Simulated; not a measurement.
Input:
A basis named .json is the Basis Set Exchange file of that set.

Input:
```yaml
crystal:
  periodic: [false, false, false]
  atoms:
    - {symbol: I, position_ang: [-0.00000000, -0.00000000, -0.03033808]}
    - {symbol: H, position_ang: [0.00000000, 0.00000000, 1.60791815]}
basis:
  gaussian:
    orbitals: def2-QZVPPD.json
    fitting: {mean_field: def2-universal-jkfit, correlation: def2-QZVPPD-RIFIT.json}
total_charge: 1
magnetization: {spin_polarized: true, initial_magnetization: 1}
correlation: {method: mp2, electrons: outside_noble_gas}
```

**Question.** Which total energy does the run end on?

**Answer.** -297.02517 Eh (RI-MP2/def2-QZVPPD). The basis has 124 functions.
